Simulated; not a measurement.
Consider the formal exchange of groups at the Si–N bond: `CO[Si](N)(O)F` + CH₄ → `CO[Si](C)(O)F` + NH₃.

Isolated molecules relaxed with PBE0-D4/def2-TZVP; ΔE leaves out vibrations. CCSD(T)/CBS adds triple-zeta CCSD(T) − MP2 to the extrapolated MP2 energy (def2 sets, frozen cores). This one scheme is used for every species. Functionals use def2-TZVPP. B3LYP here is the variant with VWN-RPA as its local correlation; programs differ in this. One conformer a species, not always the lowest.

`CO[Si](N)(O)F`:

```xyz
12

C    -0.055   -1.438    1.435
O    -0.412   -0.906    0.176
Si    0.231    0.421   -0.493
N    -0.555    0.913   -1.906
O     0.215    1.567    0.666
F     1.735    0.120   -0.933
H     0.952   -1.864    1.409
H    -0.763   -2.231    1.680
H    -0.096   -0.672    2.215
H    -0.280    0.519   -2.790
H    -1.535    1.142   -1.891
H     0.563    2.428    0.431
```

CH₄:

```xyz
5

C     0.000    0.000    0.000
H    -0.094   -0.131   -1.078
H    -0.992    0.015    0.451
H     0.509    0.941    0.209
H     0.576   -0.825    0.418
```

`CO[Si](C)(O)F`:

Z-matrix (Å, degrees):
```
C
O 1 1.410
H 1 1.091 2 108.2
H 1 1.094 2 111.5 3 119.5
H 1 1.095 2 111.3 3 -118.9
Si 2 1.629 1 125.3 3 -172.4
O 6 1.625 2 107.8 1 167.6
C 6 1.840 2 114.8 1 -70.8
F 6 1.601 2 106.8 1 49.0
H 7 0.958 6 117.8 2 -40.2
H 8 1.092 6 110.5 2 -179.6
H 8 1.092 6 111.0 2 60.7
H 8 1.092 6 110.6 2 -59.7
```

NH₃:

Cartesian coordinates in Å:
```
N -0.091 -0.237 -0.122
H 0.885 -0.060 -0.324
H -0.611 0.572 -0.438
H -0.184 -0.275 0.885
```

| level | ΔE (kJ/mol) |
| --- | --- |
| B3LYP-D4 | 68.0 |
| CCSD/def2-TZVPP | 68.1 |
| HF/CBS(def2) | 78.6 |
| CCSD/CBS(def2) | 67.5 |

Question: What does CCSD(T)/CBS give? (Estimate.)

Answer: The calculation gave: +66.1 kJ/mol. The listed levels differ from it by 1.9, 2.0, 12.5, 1.4 kJ/mol.

Largest T1 diagnostic among the species: 0.011.

In def2-TZVPP, CCSD(T) changes the Hartree–Fock value by −11.5 kJ/mol (the triples alone add −1.4 kJ/mol) and MP2 changes it by −10.2 kJ/mol. From PBE to PBE0 (25 % exact exchange), in def2-TZVPP and without D4, ΔE moves by +3.7 kJ/mol.

CCSD(T)/CBS has its own doubt, a few kJ/mol and more with outer-core shells, so smaller differences from it don't rank the levels.

Wall-clock times of runs on species here (4 to 13 atoms): PBE0-D4/def2-TZVPP single point (4 runs), 0.25 to 3.6 s each on 2 to 4 threads, plus one NVIDIA H100 GPU for one of the runs; B3LYP-D4/def2-TZVPP single point (4 runs), 0.4 to 5.5 s each on 2 to 4 threads, plus one NVIDIA H100 GPU for one of the runs; PBE0-D4/def2-TZVP vibrational analysis (3 runs), 1.7 s to 3.7 min each on 2 to 4 threads; PBE0-D4/def2-TZVP relaxation (4 runs), 0.85 to 51 s each on 2 to 4 threads, plus one NVIDIA H100 GPU for one of the runs. They ran on AMD EPYC 7R13 or Intel Xeon Platinum 8259CL (where recorded). Some hosts and some GPUs were shared with other jobs. The program was a development build.
